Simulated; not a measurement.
C$_{2}$H$_{5}$NOSi. The species carries charge 0 and has multiplicity 1.

Cartesian coordinates in Å:
```
C 0.590 -1.128 0.953
Si 0.433 0.118 -0.396
N -1.009 0.102 -1.412
C -1.237 1.220 -0.835
O -0.298 1.604 0.090
H -0.358 -1.250 1.480
H 0.885 -2.095 0.538
H 1.357 -0.823 1.670
H 1.715 0.351 -1.101
H -2.076 1.902 -0.986
```

Q: What are the harmonic wavenumbers in cm⁻¹ at PBE0-D4/def2-TZVP (finite differences of forces, unscaled)? (An estimate is asked.)

A: The calculation gave: 140, 182, 204, 426, 590, 640, 681, 723, 776, 796, 913, 962, 1002, 1128, 1279, 1304, 1439, 1440, 1601, 2252, 3052, 3134, 3136, 3151.

Q: Is this a minimum?

A: Yes, all 24 modes are real.

Q: Give the ideal-gas thermochemistry at 298.15 K and 1 bar (rigid rotor, harmonic oscillator; point group C1, symmetry number 1).

A: Zero-point energy 185.2 kJ/mol; H(298) − E = 202.9 kJ/mol; entropy 315.2 J/(mol·K), of which translation 164.6, rotation 106.9, vibration 43.7; G(298) − E = 108.9 kJ/mol.

Q: Rotational constants (cm⁻¹)?

A: 0.2993, 0.1212, 0.1047.

Wall times of runs on this molecule (10 atoms): PBE0-D4/def2-TZVP relaxation, 20 s; PBE0-D4/def2-TZVP vibrational analysis, 2.2 min. They ran on 4 threads of Arm Neoverse V2 (where recorded). Some hosts were shared, and the program was a development build.
